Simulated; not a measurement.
Problem. Calculated with a radial shooting solver on a logarithmic mesh with Libxc functionals: non-relativistic Kohn-Sham, LDA (Slater exchange, Perdew-Wang correlation), spin-polarised, spherical densities, point nucleus; open shells are filled with parallel spins first (spin-orbit coupling, left out, can overturn this in heavy ions). Response by self-consistent Sternheimer equations with the Hartree and adiabatic LDA kernel. For heavy and open-shell atoms this level of theory can miss by tens of per cent. Estimate the static dipole polarisabilities of Rn ([Rn]) and Gd+ ([Xe] 4f7 5d1 6s1) and the C6 coefficients of the three pairs.

Solution. alpha = 35.86 and 78.20 bohr^3; C6 = 447.5 (Rn-Rn), 524.5 (Rn-Gd+), 729.7 (Gd+-Gd+) hartree bohr^6.

Time and hardware: of two timed runs behind this, the shorter needed 3 s of wall time and the longer 3.6 s, on one thread (processor not recorded).
